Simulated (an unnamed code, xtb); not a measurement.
One start relaxed at several levels (xtb for GFN2-xTB, else the unnamed code in def2-TZVP; the unnamed code runs unrestricted): F3Ge (intended: SMILES [F][Ge]([F])[F]), positions of F1 and Ge2 exchanged.

```xyz
4

F      0.1892     0.4198     0.4265
Ge     1.1617    -1.1145     0.2513
F      0.1383     0.9687    -1.2994
F     -1.4891    -0.2740     0.6217
```
Charge 0, spin multiplicity 2.

Bonds are judged by distance (1.2 times the sum of covalent radii, 1.32 for bridging hydrogen, 1.5 where pieces are held stiffly; atoms across a flat four-ring of two O, N, S or halogen bridges, and doubly bridged s-block atoms, are not joined).

The multiplicity alone is fixed; the levels may sit in different spatial states.

```csv
level,first stationary point,lowering from it (kcal/mol),final structure,point group,F–Ge bonds (Å),lowest mode (cm⁻¹),"rough cost (core-s, shared machine)"
GFN2-xTB,minimum,0.0,same bonds,C3v,1.823 to 1.824,107,-
PBE,minimum,0.0,same bonds,C3v,1.751,194,100
B3LYP (VWN5),minimum,0.0,same bonds,C3v,1.735,205,200
```

GFN2-xTB: This xTB method has no spin polarisation; the multiplicity only sets the occupations.
PBE, B3LYP (VWN5): At the end point <S²> = 0.75.
